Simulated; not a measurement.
A set of 12 reactions (ligand exchange), with CCSD(T)/CBS values in kJ/mol:

| reaction | ΔE |
| --- | --- |
| `OC[SiH](F)S` + H–F → `F[SiH](F)S` + CH₃OH | -153.9 |
| `[CH3][GeH2][SeH]` + HBr → `[CH3][GeH2][Br]` + H₂Se | -26.0 |
| `FC(F)[O][ZnH]` + `O[SiH2]F` → `F[SiH2][O][ZnH]` + `OC(F)F` | -8.0 |
| `N#[C][Sn]([Cl])([Cl])[Cl]` + `CCNC` → `CC[N](C)[Sn]([Cl])([Cl])[Cl]` + `C#N` | -16.7 |
| `C=C(I)[CH2][AlH2]` + `C=CCO` → `C=CC[O][AlH2]` + `C=C(C)I` | -123.3 |
| `C[SiH]([SiH3])[AsH2]` + `[OH][Sn][O][SiH3]` → `[SiH3][O][Sn][O][SiH3]` + `C[SiH2][AsH2]` | -98.1 |
| `C[Si](F)([SiH3])[SiH3]` + `C[N](C)[Y]([OH])[OH]` → `C[N](C)[Y]([OH])[O][SiH3]` + `C[SiH](F)[SiH3]` | -117.3 |
| `[AlH2][O][AlH2]` + `BS` → `B[S][AlH2]` + `[OH][AlH2]` | 58.2 |
| `[GeH3][SnH3]` + `[NH2][GeH2][F]` → `[F][GeH2][NH][GeH3]` + `[SnH4]` | 42.6 |
| `C[B](C)[SnH3]` + `N[SiH3]` → `CB(C)N[SiH3]` + `[SnH4]` | -131.2 |
| `COB(F)[CH2][AlH2]` + `NC(O)=S` → `NC(=S)[O][AlH2]` + `COB(C)F` | -91.3 |
| `C=C(F)O[SiH3]` + `CCBO` → `CCBO[SiH3]` + `C=C(O)F` | 0.3 |

Isolated molecules relaxed with PBE0-D4/def2-TZVP; ΔE leaves out vibrations. CCSD(T)/CBS adds triple-zeta CCSD(T) − MP2 to the extrapolated MP2 energy (def2 sets, frozen cores). This one scheme is used for every species. Functionals use def2-TZVPP. B3LYP here is the variant with VWN-RPA as its local correlation; programs differ in this. Elements past krypton have def2 core potentials. For As, Br, Ge, I, Se, Sn, Y outer-core shells are correlated without core-valence functions, which leaves a few kJ/mol of doubt a bond. Scalar relativity is left out up to krypton. One conformer a species, not always the lowest. Close contacts that the SMILES don't draw, and that count in the energies: Al···I 2.94 Å in `C=C(I)[CH2][AlH2]`.

Task: Give the mean, mean absolute and largest difference (level minus CCSD(T)/CBS, kJ/mol) for: r2SCAN-D4, B3LYP-D4, ωB97M-V, B2PLYP, PBE, PBE0, B3LYP, MP2/def2-TZVPP, SCS-MP2/def2-TZVPP, CCSD/def2-TZVPP, CCSD(T)/def2-TZVPP, HF/def2-QZVPP, MP2/def2-QZVPP, SCS-MP2/def2-QZVPP. (An estimate is asked.)

Result: The calculation gave: 
```
             level   mean  mean absolute  largest
         r2SCAN-D4    2.1            3.9      9.2
          B3LYP-D4   -0.6            3.5     -8.4
           ωB97M-V    0.0            3.1    -10.0
            B2PLYP   -2.1            6.1     14.4
               PBE    9.5           10.4     28.8
              PBE0    6.2            7.7     19.8
             B3LYP   -0.3            6.8     23.7
    MP2/def2-TZVPP   -2.3            3.2     -8.7
SCS-MP2/def2-TZVPP   -4.5            7.2    -13.9
   CCSD/def2-TZVPP   -2.5            5.6     11.6
CCSD(T)/def2-TZVPP   -1.0            3.3    -10.1
     HF/def2-QZVPP  -12.8           21.6     38.0
    MP2/def2-QZVPP   -2.0            2.2     -7.6
SCS-MP2/def2-QZVPP   -4.3            6.0    -13.6
```

The largest T1 diagnostic in the set is 0.017, for `NC(=S)[O][AlH2]` (customary mark 0.02).

CCSD(T)/CBS is a level of theory with its own doubt, and the functionals carry their triple-zeta basis error, so these figures describe this set and don't rank the functionals.

Wall times of runs on species here (2 to 17 atoms): PBE0-D4/def2-TZVPP single point (47 runs), 0.15 to 12 s each on 2 to 5 threads, plus one NVIDIA H100 GPU for 5 of the runs; r2SCAN-D4/def2-TZVPP single point (47 runs), 0.5 to 12 s each on 2 to 5 threads, plus one NVIDIA H100 GPU for 5 of the runs; CCSD(T)/def2-QZVPP single point (10 runs), 0.75 to 87 s each on 2 to 4 threads, plus one NVIDIA H100 GPU for 2 of the runs; wB97M-V/def2-TZVPP single point (47 runs), 0.55 to 25 s each on 2 to 5 threads, plus one NVIDIA H100 GPU for 5 of the runs; PBE0-D4/def2-TZVP relaxation (47 runs), 0.76 to 74 s each on 2 to 5 threads, plus one NVIDIA H100 GPU for 6 of the runs; PBE0-D4/def2-TZVP vibrational analysis (37 runs), 1.2 s to 4.8 min each on 2 to 5 threads, plus one NVIDIA H100 GPU for 4 of the runs. They ran on various AMD EPYC, Arm Neoverse and Intel Xeon processors (where recorded). Some hosts and some GPUs were shared with other jobs. The program was a development build.
